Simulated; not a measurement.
Consider the isomerisation: `C=[CH][AlH][CH2][SiH3]` → `C[Si]1([AlH2])CC1`.

Isolated molecules relaxed with PBE0-D4/def2-TZVP; ΔE leaves out vibrations. CCSD(T)/CBS is the MP2 limit (def2-TZVPP, def2-QZVPP) plus CCSD(T) − MP2 in def2-TZVPP, frozen cores. One conformer a species, not always the lowest.

| species | MP2/def2-TZVPP energy (Eh) |
| --- | --- |
| `C=[CH][AlH][CH2][SiH3]` | -650.44527 |
| `C[Si]1([AlH2])CC1` | -650.43292 |

Problem. Work out ΔE.

Solution. ΔE = (-650.43292) − (-650.44527) = 0.01235 Eh = +32.4 kJ/mol. CCSD(T)/CBS gives +39.3 kJ/mol.

Largest T1 diagnostic among the species: 0.012.

In def2-TZVPP, CCSD(T) changes the Hartree–Fock value by −38.0 kJ/mol (the triples alone add −4.0 kJ/mol) and MP2 changes it by −44.7 kJ/mol. From PBE to PBE0 (25 % exact exchange), in def2-TZVPP and without D4, ΔE moves by +3.8 kJ/mol.

Wall times of runs on species here: CCSD(T)/def2-TZVPP single point (2 runs), 10 to 16 min each. They ran on 4 threads of Arm Neoverse V1 or Arm Neoverse V2. Shared hosts; development build.
